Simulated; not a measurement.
Input:

Input:
```yaml
crystal:
  periodic: [false, false, false]
  atoms:
    - {symbol: Pd, position_ang: [-0.00000000, -0.00000000, -0.03278078]}
    - {symbol: H, position_ang: [0.00000000, 0.00000000, 1.50791597]}
basis:
  gaussian:
    orbitals: def2-TZVPD
hamiltonian:
  xc: {name: BHLYP}
total_charge: 1
```

**Question.** What final total energy does it print?

**Answer.** -128.02851 Eh (BHLYP/def2-TZVPD). The basis has 49 functions.
